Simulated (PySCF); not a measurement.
C3H3, charge +1, singlet, geometry from GFN2-xTB (a state made from the parent by changing its charge); MN15/pcseg-1 (PySCF).

PySCF was given this input:
```python
from pyscf import gto, scf, dft

mol = gto.Mole()
mol.atom = '''
    C     1.309918   -0.189567    0.149130
    C     0.099511   -0.014401    0.011329
    C    -1.214158    0.175709   -0.138228
    H     2.358167   -0.341265    0.268470
    H    -1.596211    1.026369   -0.702625
    H    -1.933585   -0.515550    0.300768
'''
mol.basis = 'pcseg-1'
mol.charge = 1
mol.spin = 0
mol.verbose = 5
mol.build()

mf = dft.RKS(mol)
mf.xc = 'mn15'
mf.grids.atom_grid = (30, 110)
mf.kernel()
mf.analyze()
```

Output, abridged:

```
PySCF version 2.14.0

[INPUT] verbose = 5
[INPUT] max_memory = 4000
[INPUT] num. atoms = 6
[INPUT] num. electrons = 20
[INPUT] charge = 1
[INPUT] spin (= nelec alpha-beta = 2S) = 0
[INPUT] symmetry False subgroup None
[INPUT] Mole.unit = angstrom
[INPUT] Symbol           X                Y                Z      unit          X                Y                Z       unit  Magmom
[...]
[INPUT] ---------------- BASIS SET ----------------
[INPUT] l, kappa, [nprim/nctr], expnt,             c_1 c_2 ...
[INPUT] H
[...]
                                1.86871           0.15915    0
                                0.418208           0.5    0
                                0.1061               0    1
[...]
[INPUT] C
[...]
                                187.145           0.0449576    0    0
                                42.5126           0.197901    0    0
                                11.7393            0.5    0    0
                                3.50548           0.480364    0    0
                                5.39089              0 -0.070398    0
                                0.493341             0  0.5    0
                                0.149741             0    0    1
[...]
                                1.93658           0.224999    0
                                0.526296           0.5    0
                                0.136319             0    1
[...]
nuclear repulsion = 53.7036185799473
number of shells = 15
number of NR pGTOs = 96
number of NR cGTOs = 57
basis = pcseg-1
ecp = {}

******** <class 'pyscf.dft.rks.RKS'> ********
method = RKS
initial guess = minao
damping factor = 0
level_shift factor = 0
DIIS = <class 'pyscf.scf.diis.CDIIS'>
diis_start_cycle = 1
diis_space = 8
diis_damp = 0
SCF conv_tol = 1e-09
SCF conv_tol_grad = None
SCF max_cycles = 50
direct_scf = True
direct_scf_tol = 1e-13
XC library pyscf.dft.libxc version 7.1.2
    S. Lehtola, C. Steigemann, M. J. T. Oliveira, and M. A. L. Marques,  SoftwareX 7, 1–5 (2018)
XC functionals = mn15
    H. S. Yu, X. He, S. L. Li, and D. G. Truhlar,  Chem. Sci. 7, 5032–5051 (2016)
    H. S. Yu, X. He, S. L. Li, and D. G. Truhlar,  Chem. Sci. 7, 5032–5051 (2016)
radial grids:
    Treutler-Ahlrichs [JCP 102, 346 (1995); DOI:10.1063/1.469408] (M4) radial grids

becke partition: Becke, JCP 88, 2547 (1988); DOI:10.1063/1.454033
pruning grids: <function nwchem_prune>
grids dens level: 3
symmetrized grids: False
atomic radii adjust function: <function treutler_atomic_radii_adjust>
User specified grid scheme (30, 110)
small_rho_cutoff = 0
Set gradient conv threshold to 3.16228e-05
Initial guess from minao.
atom C rad-grids = 30, ang-grids = [ 50  50  50  50  50  50  50  50  50  86  86  86  86  86  86 110 110 110
 110 110 110 110 110  86  86  86  86  86  86  86]
atom H rad-grids = 30, ang-grids = [ 50  50  50  50  50  50  50  50  50  86  86  86  86  86 110 110 110 110
 110 110 110 110 110  86  86  86  86  86  86  86]
tot_boxes 1936, boxes in each direction [14  9  9]
Padding 0 grids
tot grids = 14760
nelec by numeric integration = 20.991989073355377
E1 = -259.5912090768325  E2 = 89.7258583115853  Ecoul = 106.89181662518914  Exc = -17.165958313603834
init E= -116.1617321853
cond(S) = 12713.367904275598
[...]
  mo_energy =
[-10.13105862 -10.11899331 -10.11734582  -1.0573768   -0.87140496
  -0.60416252  -0.51183447  -0.49272344  -0.37006885  -0.30640786
  -0.18988999  -0.01356746   0.05536501   0.06814586   0.09391205
   0.14756149   0.22265415   0.30272535   0.32035973   0.39944862
   0.41033032   0.45932843   0.47647369   0.53835404   0.56240666
   0.57824577   0.60144351   0.71935601   0.71944355   0.83259134
   1.00659827   1.06886164   1.23742821   1.30020749   1.36110745
   1.42962672   1.44830684   1.47851574   1.66568951   1.72623432
   1.73629927   1.8178685    1.82257056   1.872721     1.99832992
   2.00528779   2.24824544   2.25280323   2.25551923   2.35692117
   2.57010506   2.74018744   2.83106799   2.99428946   3.08851945
   3.27423558   3.72867496]
[...]
converged SCF energy = -115.510644672263
Total Energy =                        -115.510644672262771
[...]
2 C 3px         -0.04323  -0.00217   0.00036   0.00096   0.07057
2 C 3py          0.00629  -0.01010  -0.01082  -0.00015  -0.01028
2 C 3pz         -0.00502   0.00638  -0.01644   0.00010   0.00801
2 C 3dxy        -0.13855  -0.02286   0.18990  -0.02978   0.15026
2 C 3dyz         0.09144  -0.00483  -0.02068  -0.20429  -0.40516
2 C 3dz^2       -0.19997   0.00271   0.05703  -0.20677  -0.01282
2 C 3dxz         0.10497   0.01607   0.28863   0.03186  -0.09995
2 C 3dx2-y2      0.42689  -0.00835   0.02145   0.18095  -0.33722
3 H 1s          -0.01958   0.00004  -0.00005   0.03657  -0.01652
3 H 2s          -0.01862  -0.00009   0.00006  -0.00896   0.01676
3 H 2px          0.23913  -0.06147   0.00527  -0.45732   0.23262
3 H 2py         -0.03462  -0.28691  -0.19554   0.06601  -0.03412
3 H 2pz          0.02733   0.18489  -0.30180  -0.05187   0.02694
4 H 1s          -0.00492  -0.02551   0.00013  -0.01246  -0.02813
4 H 2s          -0.02196  -0.01408   0.00008   0.03041   0.04585
4 H 2px          0.34287  -0.23077  -0.00064  -0.07951  -0.31190
4 H 2py          0.34486   0.28742   0.04112   0.23147   0.33421
4 H 2pz         -0.22101  -0.19220   0.06374  -0.15333  -0.22455
5 H 1s          -0.00488   0.02543  -0.00012  -0.01243  -0.02827
5 H 2s          -0.02207   0.01409  -0.00003   0.03048   0.04607
5 H 2px          0.17399   0.33889  -0.00274  -0.17318  -0.43662
5 H 2py         -0.42056   0.20478   0.04101  -0.19612  -0.22900
5 H 2pz          0.28084  -0.12708   0.06404   0.12507   0.14104
               #56       #57
0 C 1s           0.00000  -0.00343
0 C 2s          -0.00004   0.04976
0 C 3s           0.00010   0.06967
0 C 2px         -0.00129  -0.00711
0 C 2py         -0.00574   0.00101
0 C 2pz          0.00372  -0.00077
0 C 3px          0.00244  -0.01451
0 C 3py          0.01117   0.00212
0 C 3pz         -0.00723  -0.00170
0 C 3dxy         0.19406  -0.17036
0 C 3dyz         0.04170  -0.01645
0 C 3dz^2       -0.02555  -0.33547
0 C 3dxz        -0.12506   0.13424
0 C 3dx2-y2      0.07275   0.57447
1 C 1s           0.00000   0.00216
1 C 2s          -0.00009  -0.03384
1 C 3s           0.00015  -0.02481
1 C 2px          0.00077  -0.02690
1 C 2py          0.00319   0.00389
1 C 2pz         -0.00207  -0.00307
1 C 3px          0.00744  -0.05020
1 C 3py          0.03573   0.00727
1 C 3pz         -0.02321  -0.00573
1 C 3dxy         0.28505   0.11068
1 C 3dyz         0.06085   0.00551
1 C 3dz^2       -0.03770   0.21475
1 C 3dxz        -0.18349  -0.08655
1 C 3dx2-y2      0.10660  -0.37194
2 C 1s           0.00001  -0.00088
2 C 2s          -0.00033  -0.00120
2 C 3s          -0.00033  -0.06485
2 C 2px         -0.00698   0.00575
2 C 2py         -0.03347  -0.00084
2 C 2pz          0.02168   0.00065
2 C 3px         -0.00304  -0.04259
2 C 3py         -0.01249   0.00618
2 C 3pz          0.00817  -0.00486
2 C 3dxy         0.50568  -0.03393
2 C 3dyz         0.11054   0.03370
2 C 3dz^2       -0.06584  -0.03984
2 C 3dxz        -0.32575   0.02513
2 C 3dx2-y2      0.19105   0.09987
3 H 1s           0.00005  -0.02343
3 H 2s          -0.00005   0.09384
3 H 2px         -0.01955   0.50274
3 H 2py         -0.08915  -0.07268
3 H 2pz          0.05789   0.05700
4 H 1s           0.03339   0.00185
4 H 2s          -0.04631  -0.00602
4 H 2px          0.06731   0.02947
4 H 2py         -0.35657  -0.00613
4 H 2pz          0.23595   0.00452
5 H 1s          -0.03284   0.00185
5 H 2s           0.04557  -0.00603
5 H 2px         -0.21097   0.03037
5 H 2py         -0.31332  -0.00245
5 H 2pz          0.20154   0.00226
 ** Mulliken pop on meta-lowdin orthogonal AOs  **
 ** Mulliken pop  **
 ** Mulliken atomic charges  **
charge of    0C =      0.18378
charge of    1C =      0.03360
charge of    2C =      0.13030
charge of    3H =      0.23581
charge of    4H =      0.20826
charge of    5H =      0.20825

WARN: System has nonzero charge 1; the dipole moment is origin-dependent.
Location of origin: [0. 0. 0.]

Dipole moment(X, Y, Z, Debye): -0.40173,  0.05815, -0.04742
```
